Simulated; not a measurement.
A short molecular-dynamics run on `Sc1ccc(-c2ccc(-c3ccc(S)o3)o2)o1`.

```yaml
crystal:
  periodic: [false, false, false]
  atoms:
    - {symbol: S, position_ang: [6.207587, 0.123639, -0.142472]}
    - {symbol: C, position_ang: [4.555444, -0.245505, -0.584179]}
    - {symbol: C, position_ang: [4.027808, -0.814724, -1.729119]}
    - {symbol: C, position_ang: [2.608245, -0.728597, -1.610428]}
    - {symbol: C, position_ang: [2.359590, -0.121284, -0.387927]}
    - {symbol: C, position_ang: [1.155933, 0.214026, 0.316830]}
    - {symbol: C, position_ang: [0.924106, 0.800859, 1.553684]}
    - {symbol: C, position_ang: [-0.488420, 0.885161, 1.698958]}
    - {symbol: C, position_ang: [-1.033729, 0.344986, 0.541937]}
    - {symbol: C, position_ang: [-2.386086, 0.163385, 0.098791]}
    - {symbol: C, position_ang: [-2.945271, -0.385598, -1.046437]}
    - {symbol: C, position_ang: [-4.359537, -0.304384, -0.874926]}
    - {symbol: C, position_ang: [-4.575779, 0.296068, 0.352361]}
    - {symbol: S, position_ang: [-6.049637, 0.840954, 1.121356]}
    - {symbol: O, position_ang: [-3.371906, 0.594864, 0.944616]}
    - {symbol: O, position_ang: [-0.034548, -0.067617, -0.299712]}
    - {symbol: O, position_ang: [3.539906, 0.190526, 0.232085]}
    - {symbol: H, position_ang: [6.213094, -0.539789, 1.054438]}
    - {symbol: H, position_ang: [4.607511, -1.250857, -2.549256]}
    - {symbol: H, position_ang: [1.850578, -1.081181, -2.317247]}
    - {symbol: H, position_ang: [1.695152, 1.127866, 2.258260]}
    - {symbol: H, position_ang: [-1.056431, 1.292429, 2.541184]}
    - {symbol: H, position_ang: [-2.392194, -0.807047, -1.891662]}
    - {symbol: H, position_ang: [-5.139693, -0.652362, -1.559932]}
    - {symbol: H, position_ang: [-5.911734, 0.124172, 2.278787]}
basis:
  gaussian: {orbitals: "6-31G*"}
magnetization: {spin_polarized: true, initial_magnetization: 0}
hamiltonian: {xc: {name: revPBE}, dispersion: d3bj}
md: {timestep: 1 fs, n_steps: 15, ensemble: nvt_nose_hoover, temperature: 700, initial_velocities: maxwell_boltzmann, seed: 443}
scf: {omitted_lower_state_checks: [starts]}
```

```sh
$ dft run in.yaml --threads 2 --pin off --events-out ev --progress --plain --max-ram 32768MiB --backend cuda --devices 0, --max-vram 18GiB
```

```json
{"step": "0", "time (fs)": "0.0", "potential energy (eV)": "-40376.2353", "kinetic (eV)": "2.0811", "T (K)": "700", "conserved (eV)": "-40374.1542"}
{"step": "1", "time (fs)": "1.0", "potential energy (eV)": "-40376.1098", "kinetic (eV)": "1.9608", "T (K)": "660", "conserved (eV)": "-40374.1490"}
{"step": "2", "time (fs)": "2.0", "potential energy (eV)": "-40375.8309", "kinetic (eV)": "1.6964", "T (K)": "571", "conserved (eV)": "-40374.1346"}
{"step": "3", "time (fs)": "3.0", "potential energy (eV)": "-40375.6031", "kinetic (eV)": "1.4708", "T (K)": "495", "conserved (eV)": "-40374.1323"}
{"step": "4", "time (fs)": "4.0", "potential energy (eV)": "-40375.4658", "kinetic (eV)": "1.3261", "T (K)": "446", "conserved (eV)": "-40374.1399"}
{"step": "5", "time (fs)": "5.0", "potential energy (eV)": "-40375.3158", "kinetic (eV)": "1.1757", "T (K)": "395", "conserved (eV)": "-40374.1406"}
{"step": "6", "time (fs)": "6.0", "potential energy (eV)": "-40375.1320", "kinetic (eV)": "0.9967", "T (K)": "335", "conserved (eV)": "-40374.1361"}
{"step": "7", "time (fs)": "7.0", "potential energy (eV)": "-40374.9796", "kinetic (eV)": "0.8493", "T (K)": "286", "conserved (eV)": "-40374.1315"}
{"step": "8", "time (fs)": "8.0", "potential energy (eV)": "-40374.9293", "kinetic (eV)": "0.7995", "T (K)": "269", "conserved (eV)": "-40374.1313"}
{"step": "9", "time (fs)": "9.0", "potential energy (eV)": "-40374.9864", "kinetic (eV)": "0.8526", "T (K)": "287", "conserved (eV)": "-40374.1359"}
{"step": "10", "time (fs)": "10.0", "potential energy (eV)": "-40375.0854", "kinetic (eV)": "0.9472", "T (K)": "319", "conserved (eV)": "-40374.1408"}
{"step": "11", "time (fs)": "11.0", "potential energy (eV)": "-40375.1523", "kinetic (eV)": "1.0134", "T (K)": "341", "conserved (eV)": "-40374.1424"}
{"step": "12", "time (fs)": "12.0", "potential energy (eV)": "-40375.1740", "kinetic (eV)": "1.0420", "T (K)": "350", "conserved (eV)": "-40374.1365"}
{"step": "13", "time (fs)": "13.0", "potential energy (eV)": "-40375.2336", "kinetic (eV)": "1.1039", "T (K)": "371", "conserved (eV)": "-40374.1353"}
{"step": "14", "time (fs)": "14.0", "potential energy (eV)": "-40375.3417", "kinetic (eV)": "1.2047", "T (K)": "405", "conserved (eV)": "-40374.1439"}
{"step": "15", "time (fs)": "15.0", "potential energy (eV)": "-40375.3786", "kinetic (eV)": "1.2413", "T (K)": "418", "conserved (eV)": "-40374.1457"}
```

Velocities are drawn at the set temperature; a run this short doesn't reach equilibrium.

The 6-31G sets use Cartesian d functions.

Frames (Å, forces in eV/Å):

```xyz
25
time=0.0 fs
S     6.208    0.124   -0.142    0.099   -0.002    0.171
C     4.555   -0.246   -0.584    0.229   -0.197   -0.363
C     4.028   -0.815   -1.729    0.223   -0.118   -0.234
C     2.608   -0.729   -1.610   -0.235   -0.098   -0.190
C     2.360   -0.121   -0.388   -0.489   -0.114   -0.253
C     1.156    0.214    0.317    0.504    0.107    0.243
C     0.924    0.801    1.554    0.249    0.098    0.205
C    -0.488    0.885    1.699   -0.189    0.125    0.249
C    -1.034    0.345    0.542   -0.430    0.161    0.339
C    -2.386    0.163    0.099    0.413   -0.167   -0.347
C    -2.945   -0.386   -1.046    0.177   -0.118   -0.234
C    -4.360   -0.304   -0.875   -0.279   -0.091   -0.181
C    -4.576    0.296    0.352   -0.314   -0.154   -0.310
S    -6.050    0.841    1.121   -0.065    0.002    0.177
O    -3.372    0.595    0.945    0.046    0.302    0.554
O    -0.035   -0.068   -0.300   -0.073   -0.268   -0.560
O     3.540    0.191    0.232    0.099    0.307    0.545
H     6.213   -0.540    1.054    0.059    0.024   -0.077
H     4.608   -1.251   -2.549   -0.126    0.089    0.172
H     1.851   -1.081   -2.317    0.161    0.068    0.144
H     1.695    1.128    2.258   -0.168   -0.061   -0.141
H    -1.056    1.292    2.541    0.127   -0.079   -0.171
H    -2.392   -0.807   -1.892   -0.119    0.083    0.173
H    -5.140   -0.652   -1.560    0.168    0.070    0.143
H    -5.912    0.124    2.279   -0.066    0.034   -0.054
25
time=1.0 fs
S     6.202    0.132   -0.148   -0.009   -0.543    1.066
C     4.550   -0.255   -0.566    0.374   -0.177   -1.109
C     4.037   -0.814   -1.733   -0.288    0.157    0.384
C     2.610   -0.730   -1.606   -0.533   -0.531   -1.253
C     2.364   -0.138   -0.395   -1.021    0.503    0.706
C     1.156    0.211    0.322    0.857   -0.016   -0.133
C     0.932    0.813    1.552   -0.221   -0.200   -0.046
C    -0.484    0.875    1.702   -0.280    0.238   -0.059
C    -1.038    0.339    0.533   -0.062    0.369    1.000
C    -2.390    0.162    0.100    0.496   -0.219   -0.496
C    -2.948   -0.387   -1.046   -0.443    0.583    1.025
C    -4.353   -0.298   -0.882   -0.748   -0.179   -0.159
C    -4.576    0.295    0.344   -0.351    0.023   -0.024
S    -6.048    0.844    1.126    0.007    0.010    0.004
O    -3.372    0.594    0.939   -0.088    0.349    0.723
O    -0.032   -0.075   -0.297   -0.088   -0.285   -0.583
O     3.537    0.196    0.239    0.015   -0.034    0.325
H     6.161   -0.579    1.066    0.301    0.501   -0.710
H     4.585   -1.234   -2.572    0.161   -0.016    0.070
H     1.827   -1.059   -2.339    0.777    0.246    0.704
H     1.695    1.134    2.255    0.043    0.040    0.029
H    -1.038    1.314    2.540    0.073   -0.168   -0.214
H    -2.414   -0.756   -1.865    0.850   -0.687   -1.326
H    -5.150   -0.653   -1.544    0.237    0.066    0.030
H    -5.897    0.130    2.277   -0.060   -0.029    0.046
25
time=3.0 fs
S     6.191    0.147   -0.156   -0.194   -1.225    2.061
C     4.541   -0.276   -0.534    0.588   -0.029   -2.349
C     4.054   -0.812   -1.741   -1.140    0.502    1.314
C     2.613   -0.736   -1.602   -0.369   -0.905   -2.483
C     2.369   -0.169   -0.405   -1.761    1.611    2.391
C     1.157    0.205    0.332    1.271   -0.211   -0.752
C     0.947    0.838    1.549   -0.998   -0.759   -0.464
C    -0.477    0.854    1.709   -0.312    0.467   -0.645
C    -1.045    0.329    0.517    0.660    0.657    2.016
C    -2.397    0.158    0.100    0.662   -0.249   -0.610
C    -2.956   -0.387   -1.041   -0.423    0.832    1.513
C    -4.343   -0.286   -0.895   -1.559   -0.271    0.004
C    -4.577    0.293    0.328   -0.386    0.376    0.554
S    -6.044    0.849    1.134    0.124    0.006   -0.288
O    -3.372    0.593    0.930   -0.367    0.408    1.001
O    -0.027   -0.089   -0.293   -0.112   -0.276   -0.542
O     3.532    0.207    0.254   -0.142   -0.725   -0.144
H     6.067   -0.640    1.065    0.777    1.072   -1.238
H     4.548   -1.201   -2.618    0.559   -0.129    0.013
H     1.805   -1.006   -2.360    1.176    0.182    1.037
H     1.697    1.147    2.252    0.348    0.188    0.275
H    -1.001    1.352    2.530   -0.117   -0.265   -0.160
H    -2.427   -0.679   -1.860    1.536   -1.133   -2.404
H    -5.163   -0.651   -1.512    0.221   -0.002   -0.295
H    -5.868    0.141    2.277   -0.043   -0.124    0.196
25
time=5.0 fs
S     6.181    0.160   -0.163   -0.204   -1.342    2.153
C     4.534   -0.296   -0.508    0.628    0.264   -3.076
C     4.068   -0.809   -1.744   -1.565    0.449    1.400
C     2.615   -0.744   -1.605    0.691   -0.573   -1.897
C     2.370   -0.196   -0.409   -1.872    2.236    3.137
C     1.163    0.198    0.340    1.237   -0.287   -1.098
C     0.959    0.860    1.544   -1.113   -1.089   -0.408
C    -0.470    0.835    1.714   -0.239    0.717   -1.048
C    -1.051    0.321    0.508    1.236    0.725    2.508
C    -2.401    0.153    0.099    0.864   -0.147   -0.430
C    -2.964   -0.385   -1.032    1.914   -0.302   -1.957
C    -4.338   -0.275   -0.909   -2.123   -0.285    0.202
C    -4.580    0.291    0.313   -0.382    0.677    1.037
S    -6.040    0.854    1.143    0.215   -0.087   -0.375
O    -3.373    0.592    0.923   -0.597    0.413    1.149
O    -0.022   -0.104   -0.291   -0.128   -0.211   -0.401
O     3.527    0.216    0.268   -0.228   -1.371   -0.594
H     6.003   -0.661    1.018    1.105    1.114   -0.967
H     4.531   -1.172   -2.661    0.579   -0.022    0.430
H     1.826   -0.948   -2.343    0.391   -0.254    0.212
H     1.711    1.167    2.258    0.128    0.115    0.050
H    -0.969    1.380    2.515   -0.331   -0.279   -0.011
H    -2.387   -0.642   -1.936   -0.257   -0.262    0.417
H    -5.168   -0.650   -1.492    0.098   -0.091   -0.599
H    -5.842    0.148    2.284   -0.047   -0.108    0.167
25
time=7.0 fs
S     6.169    0.173   -0.167    0.003   -0.779    1.324
C     4.529   -0.315   -0.493    0.516    0.665   -3.208
C     4.076   -0.804   -1.743   -1.727    0.222    1.026
C     2.619   -0.754   -1.613    1.974    0.133    0.093
C     2.364   -0.215   -0.402   -1.336    2.253    2.696
C     1.172    0.191    0.344    0.766   -0.210   -1.117
C     0.967    0.879    1.538   -0.844   -1.281   -0.157
C    -0.464    0.818    1.715   -0.168    1.044   -1.107
C    -1.052    0.315    0.507    1.537    0.577    2.474
C    -2.403    0.148    0.097    0.980   -0.006   -0.169
C    -2.966   -0.384   -1.030    2.827   -0.720   -3.766
C    -4.339   -0.264   -0.922   -2.173   -0.335    0.272
C    -4.584    0.293    0.302   -0.331    0.840    1.266
S    -6.035    0.860    1.151    0.270   -0.239   -0.271
O    -3.375    0.593    0.919   -0.671    0.329    1.091
O    -0.018   -0.120   -0.289   -0.133   -0.107   -0.197
O     3.521    0.221    0.281   -0.211   -1.901   -0.962
H     5.981   -0.640    0.937    1.187    0.516    0.091
H     4.536   -1.144   -2.688    0.454    0.094    0.887
H     1.859   -0.899   -2.320   -0.994   -0.685   -1.197
H     1.730    1.192    2.265   -0.307   -0.052   -0.362
H    -0.948    1.397    2.499   -0.442   -0.305    0.073
H    -2.355   -0.617   -2.001   -1.167    0.035    1.913
H    -5.170   -0.652   -1.494    0.066   -0.089   -0.683
H    -5.817    0.151    2.296   -0.078    0.001   -0.010
25
time=9.0 fs
S     6.158    0.184   -0.169    0.307    0.431   -0.325
C     4.525   -0.332   -0.488    0.403    1.120   -2.722
C     4.079   -0.798   -1.739   -1.733    0.041    0.746
C     2.629   -0.763   -1.622    1.194    0.528    0.822
C     2.354   -0.227   -0.387   -0.325    1.838    1.459
C     1.184    0.182    0.345   -0.078    0.021   -0.813
C     0.972    0.893    1.531   -0.748   -1.519   -0.200
C    -0.459    0.805    1.713   -0.115    1.444   -0.809
C    -1.049    0.311    0.513    1.486    0.252    1.979
C    -2.401    0.142    0.093    0.890    0.091   -0.006
C    -2.960   -0.385   -1.039    1.960   -0.392   -3.144
C    -4.348   -0.255   -0.934   -1.634   -0.453    0.229
C    -4.588    0.296    0.295   -0.229    0.815    1.173
S    -6.031    0.865    1.158    0.257   -0.342   -0.136
O    -3.379    0.595    0.917   -0.554    0.150    0.830
O    -0.014   -0.136   -0.288   -0.125    0.018    0.031
O     3.514    0.222    0.291   -0.090   -2.255   -1.200
H     6.003   -0.602    0.860    1.028   -0.700    1.779
H     4.559   -1.113   -2.682    0.406    0.045    0.864
H     1.860   -0.875   -2.339   -0.679   -0.648   -0.962
H     1.737    1.215    2.260   -0.420   -0.098   -0.450
H    -0.945    1.402    2.486   -0.410   -0.377    0.049
H    -2.365   -0.591   -1.996   -0.861   -0.153    1.477
H    -5.168   -0.657   -1.521    0.176    0.042   -0.502
H    -5.795    0.153    2.308   -0.107    0.101   -0.168
25
time=11.0 fs
S     6.147    0.196   -0.172    0.329    0.761   -0.816
C     4.523   -0.346   -0.491    0.422    1.562   -1.670
C     4.077   -0.793   -1.732   -1.551   -0.080    0.611
C     2.642   -0.771   -1.628   -0.986    0.686    0.339
C     2.343   -0.234   -0.367    0.920    1.205   -0.083
C     1.195    0.174    0.343   -1.136    0.347   -0.305
C     0.976    0.903    1.524   -0.953   -1.797   -0.554
C    -0.454    0.796    1.708   -0.040    1.796   -0.308
C    -1.041    0.308    0.526    1.082   -0.200    1.114
C    -2.397    0.137    0.090    0.641    0.120    0.007
C    -2.948   -0.387   -1.057   -0.440    0.556    0.015
C    -4.361   -0.247   -0.946   -0.670   -0.543    0.194
C    -4.594    0.303    0.292   -0.076    0.618    0.792
S    -6.026    0.869    1.166    0.153   -0.318   -0.103
O    -3.384    0.596    0.917   -0.286   -0.083    0.440
O    -0.010   -0.152   -0.287   -0.115    0.146    0.251
O     3.507    0.218    0.299    0.095   -2.411   -1.289
H     6.065   -0.588    0.849    0.933   -1.007    2.081
H     4.597   -1.080   -2.644    0.444   -0.137    0.373
H     1.837   -0.876   -2.392    0.777   -0.411    0.442
H     1.730    1.234    2.238   -0.108    0.027   -0.132
H    -0.957    1.393    2.474   -0.296   -0.410    0.025
H    -2.404   -0.573   -1.941    0.711   -0.742   -1.047
H    -5.160   -0.661   -1.567    0.255    0.207   -0.198
H    -5.778    0.160    2.315   -0.106    0.108   -0.177
25
time=13.0 fs
S     6.137    0.208   -0.176    0.323   -0.382    0.640
C     4.522   -0.355   -0.500    0.554    1.928   -0.296
C     4.069   -0.787   -1.723   -1.043   -0.279    0.208
C     2.653   -0.777   -1.633   -2.253    0.816    0.377
C     2.335   -0.236   -0.348    2.027    0.553   -1.494
C     1.203    0.167    0.341   -2.067    0.625    0.165
C     0.976    0.907    1.514   -1.087   -1.898   -0.761
C    -0.449    0.793    1.703    0.036    1.972    0.214
C    -1.029    0.304    0.542    0.418   -0.710    0.024
C    -2.391    0.133    0.087    0.395    0.140    0.000
C    -2.937   -0.388   -1.076   -2.150    1.276    2.363
C    -4.377   -0.241   -0.956    0.380   -0.493    0.275
C    -4.600    0.311    0.291    0.100    0.331    0.259
S    -6.021    0.873    1.173   -0.027   -0.171   -0.198
O    -3.390    0.598    0.919    0.035   -0.300    0.041
O    -0.007   -0.167   -0.285   -0.127    0.261    0.436
O     3.501    0.208    0.303    0.294   -2.370   -1.221
H     6.163   -0.609    0.911    0.718    0.186    0.284
H     4.652   -1.053   -2.591    0.335   -0.280   -0.062
H     1.841   -0.893   -2.429    1.283   -0.268    1.053
H     1.719    1.255    2.211    0.251    0.168    0.212
H    -0.980    1.369    2.464   -0.172   -0.321    0.091
H    -2.417   -0.582   -1.924    1.680   -1.095   -2.630
H    -5.142   -0.656   -1.622    0.163    0.293    0.050
H    -5.764    0.170    2.314   -0.065    0.017   -0.030
25
time=15.0 fs
S     6.127    0.220   -0.179    0.634   -1.136    1.722
C     4.523   -0.357   -0.509    0.671    2.127    0.973
C     4.059   -0.783   -1.714   -0.097   -0.605   -0.610
C     2.656   -0.780   -1.637   -2.071    0.948    1.186
C     2.333   -0.237   -0.333    2.479    0.079   -2.401
C     1.205    0.162    0.338   -2.404    0.678    0.303
C     0.972    0.905    1.503   -0.666   -1.545   -0.308
C    -0.444    0.797    1.698   -0.017    1.932    0.622
C    -1.016    0.298    0.559   -0.335   -1.157   -1.026
C    -2.383    0.128    0.084    0.200    0.184    0.076
C    -2.932   -0.384   -1.088   -0.869    0.705    0.090
C    -4.391   -0.237   -0.966    1.243   -0.301    0.483
C    -4.605    0.320    0.290    0.274    0.040   -0.263
S    -6.015    0.877    1.180   -0.227    0.010   -0.324
O    -3.396    0.599    0.920    0.333   -0.455   -0.278
O    -0.004   -0.182   -0.282   -0.184    0.345    0.560
O     3.495    0.192    0.305    0.491   -2.138   -0.996
H     6.287   -0.624    0.985    0.190    1.024   -1.154
H     4.719   -1.036   -2.540   -0.156   -0.277   -0.062
H     1.891   -0.920   -2.430    0.551   -0.274    0.532
H     1.716    1.281    2.191    0.159    0.081    0.109
H    -1.010    1.332    2.457   -0.046   -0.139    0.211
H    -2.374   -0.630   -1.995   -0.083   -0.299    0.232
H    -5.118   -0.641   -1.674   -0.060    0.276    0.169
H    -5.752    0.181    2.313   -0.011   -0.099    0.153
```

Hardware: 2 threads of AMD EPYC 7R13 on a shared host and a share (18 GiB) of an NVIDIA H100 80GB HBM3. Wall time 1.7 min.
